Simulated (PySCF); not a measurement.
## A run with a changed setting

The sound run of [Ce(CN)3]+ (singlet) uses PySCF 2.14.0, RKS PBE, Ce lcecp-2-SVP with ECP46, C def2-SVP, N def2-SVP; non-relativistic Hamiltonian with scalar-relativistic core potentials where named; density fitting; no spin-orbit coupling, grid (50, 194), threshold 1e-8 and 55 cycles at the relaxed geometry. This run, with dm0 from free metal ions and neutral atoms, differs:

```python
mol = gto.M(atom='''
Ce    -0.00000    -0.00000    -0.88351
C      2.08333     0.00002     0.02737
N      3.14615     0.00003     0.55445
C     -1.04168     1.80421     0.02737
N     -1.57310     2.72463     0.55445
C     -1.04165    -1.80423     0.02737
N     -1.57305    -2.72466     0.55445''',
    basis={'Ce': 'lcecp-2-SVP', 'C': 'def2-SVP', 'N': 'def2-SVP'},
    ecp={'Ce': 'lcecp-2-SVP'},
    charge=1, spin=8)
mf = dft.UKS(mol, xc='PBE')
mf.grids.atom_grid = (50, 194)  # f atoms: unpruned, at least (60, 302)
mf = mf.density_fit()  # fitting sets: Ce AutoAux, C def2-universal-JKFIT, N def2-universal-JKFIT
mf.conv_tol = 1e-08; mf.max_cycle = 63
mf.kernel(dm0)
```

**Question.** What was changed, and how did it end?

**Answer.** The spin was changed. The SCF did not converge. The cycle limit differs too. These settings are unsound on purpose: the numbers aren't the compound's.
```
init E= -320.464406945034
cycle= 1 E= -311.237857632644  delta_E= 9.23  |g|= 2.55  |ddm|= 3.61
cycle= 2 E= -286.819121999117  delta_E= 24.4  |g|= 5.55  |ddm|= 7.87
cycle= 3 E= -312.124960057988  delta_E= -25.3  |g|= 2.15  |ddm|= 6.35
cycle= 4 E= -305.741609028601  delta_E= 6.38  |g|= 3.09  |ddm|= 5.01
cycle= 5 E= -314.902784569093  delta_E= -9.16  |g|= 0.944  |ddm|= 4.63
...
cycle= 42 E= -315.649369660504  delta_E= -2.86e-08  |g|= 0.000114  |ddm|= 0.000688
cycle= 43 E= -315.649369673049  delta_E= -1.25e-08  |g|= 0.00013  |ddm|= 0.00259
cycle= 44 E= -315.649369669302  delta_E= 3.75e-09  |g|= 3.6e-05  |ddm|= 0.00291
Extra cycle  E= -315.649369381234  delta_E= 2.88e-07  |g|= 0.000564  |ddm|= 0.00101
SCF not converged.
```

Run from Python with OMP_NUM_THREADS=2; the lines above give its settings.
It took 15 s on 2 threads of Arm Neoverse V2, with other jobs on the host.
